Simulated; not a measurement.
The numbers below are computed, except where a source is named.
The bismuth ion Bi3+, 80 electrons, occupied as [Kr] 4d10 4f14 5s2 5p5 5d10 6s2 6p1 (not the ground configuration). Level of theory: scalar-relativistic Kohn-Sham, SCAN, spin-polarised, spherical densities, finite nucleus; open shells are filled with parallel spins first (spin-orbit coupling, left out, can overturn this in heavy ions); meta-GGA in the generalised Kohn-Sham scheme; Fermi nuclear charge, rms radius 5.5211 fm (a radial shooting solver on a logarithmic mesh with Libxc functionals).

Local quantities along the radius. ELF = 1/(1 + alpha^2) is the electron localisation function; alpha = (tau - tau_W)/tau_unif compares the Pauli kinetic energy density with that of the uniform gas (summed over spins). tau is taken from the large components.

r (bohr)	ELF	alpha
0.0009613	1.000	0.02205
0.001313	0.999	0.02447
0.001794	0.999	0.02831
0.002451	0.999	0.03458
0.003322	0.998	0.04490
0.004538	0.996	0.06411
0.0062	0.990	0.1025
0.00847	0.966	0.1880
0.01157	0.864	0.3964
0.01568	0.578	0.8541
0.02142	0.340	1.392
0.02927	0.443	1.122
0.03999	0.697	0.6587
0.05463	0.709	0.6406
0.07404	0.426	1.162
0.1011	0.421	1.173
0.1382	0.702	0.6513
0.1888	0.514	0.9719
0.2558	0.323	1.449
0.3495	0.694	0.6633
0.4775	0.595	0.8251
0.6523	0.314	1.479
0.8912	0.591	0.8313
1.208	0.562	0.8829
1.65	0.397	1.232
2.254	0.427	1.158
3.08	0.396	1.235
4.207	0.076	3.475
5.702	0.002	25.03

On this mesh the ELF has minima near r = 0.021, 0.087, 0.22, 0.65, 1.7 bohr, which separate the shells, and maxima near 0.047 (0.74), 0.14 (0.70), 0.41 (0.71), 1.0 (0.63), 2.6 (0.45).

Self-consistent cycle (total energy in hartree, residual of the potential): 1: -21492.85827, 2e+01; 2: -21515.73349, 9e+00; 3: -21521.87888, 1e+00; 4: -21522.08626, 6e-01; 5: -21522.15642, 8e-02; 6: -21522.16883, 1e-02; 7: -21522.17217, 2e-03; 8: -21522.17210, 8e-04; 9: -21522.17207, 1e-04; 10: -21522.17207, 2e-05; 11: -21522.17207, 8e-06.

The run behind this took 0.42 s of wall time on one thread of Intel Xeon Platinum 8259CL. The host was shared with other jobs, which can slow a run.
